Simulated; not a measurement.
`F[C@H]1C[C@@H]1[AlH2]` + H₂ → `FC1CC1` + `[AlH3]` at 298.15 K and 1 bar (hydrogenolysis of a C–Al bond).

Gas-phase electronic energies from the program, PBE0-D4/def2-TZVP geometries. CBS: MP2 limit from def2 TZ/QZ plus the TZ coupled-cluster correction, frozen cores. This one scheme is used for every species.

| species | CCSD(T)/CBS energy (Eh) | H − E (kJ/mol) | S (J/(mol·K)) |
| --- | --- | --- | --- |
| `F[C@H]1C[C@@H]1[AlH2]` | -459.51455 | 220.7 | 332.1 |
| H₂ | -1.17544 | 35.1 | 130.4 |
| `FC1CC1` | -216.91305 | 206.6 | 271.7 |
| `[AlH3]` | -243.78045 | 58.9 | 207.5 |

H − E and S are ideal-gas, rigid-rotor, harmonic terms from PBE0-D4/def2-TZVP, for one conformer and one mirror image of each species. For small species the MP2-based limit differs from directly extrapolated CCSD(T) by up to some mEh (0.8 for H₂); such offsets cancel only in part. 1 Eh = 2625.50 kJ/mol, R = 8.31446 J/(mol·K).

Q: By hand: ΔE, ΔH, ΔS and ΔG.

A: ΔE = (-216.91305) + (-243.78045) − (-459.51455) − (-1.17544) = -0.00351 Eh = -9.2 kJ/mol. Δ(H − E) = 206.6 + 58.9 − 220.7 − 35.1 = 9.7, so ΔH = 0.5 kJ/mol. ΔS = 271.7 + 207.5 − 332.1 − 130.4 = 16.7 J/(mol·K). ΔG = 0.5 − 298.15 × (16.7)/1000 = -4.5 kJ/mol.

Q: By hand: the equilibrium constant, and the temperature at which ΔG would vanish if ΔH and ΔS stayed fixed.

A: log₁₀ K = −ΔG/(RT ln 10) = 0.8. ΔG = 0 at ΔH/ΔS = 30 K, though so small a ΔH makes that figure unsure.

TΔS isn't small against ΔH here. The sign of ΔG lies within the doubt. A doubt of 5 kJ/mol in ΔE shifts log₁₀ K by 0.9 here. Other conformers and mirror images would add mixing entropy, several J/(mol·K) or more a flexible species. These are equilibria of isolated gas molecules and say nothing of rates. Largest T1 diagnostic: 0.010 (customary marks: 0.02 for closed shells, 0.045 for open ones).

Wall-clock times of runs on species here (2 to 11 atoms): PBE0-D4/def2-TZVP relaxation (4 runs), 0.15 to 25 s each; PBE0-D4/def2-TZVP vibrational analysis (4 runs), 0.15 s to 1.7 min each. They ran on 2 to 4 threads of Arm Neoverse V2 (where recorded). Some hosts were shared with other jobs. The program was a development build.
